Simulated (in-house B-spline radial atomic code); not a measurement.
The outermost shell (largest non-relativistic mean radius) with and without relativity; Dirac values are averaged over j. Computed with a B-spline radial code for spherical atoms: non-relativistic Hartree-Fock and Dirac-Hartree-Fock, averages of the configuration (point nuclei without relativity, finite nuclei with it).

```tsv
ion	configuration	outermost shell	radius non-relativistic (bohr)	radius Dirac (bohr)	radius change (%)	level non-relativistic (eV)	level Dirac (eV)	spin-orbit splitting (eV)
S+	[Ne] 3s2 3p3	3p	1.9033	1.9028	-0.029851	-21.984	-21.971	0.10086
Ce+	[Xe] 4f1 5d2	5d	2.7888	2.8734	3.0326	-10.688	-10.27	0.13596
Sm+	[Xe] 4f6 6s1	6s	4.35	4.1401	-4.8234	-9.788	-10.292	-
Os+	[Xe] 4f14 5d6 6s1	6s	3.2576	2.9125	-10.594	-13.402	-15.419	-
Rn+	[Xe] 4f14 5d10 6s2 6p5	6p	2.4235	2.3442	-3.2744	-19.903	-20.354	4.4458
```

Run times: 10 timed runs behind this took 0.05 to 2.4 s of wall time each (median 0.58 s), on one thread (processor not recorded).
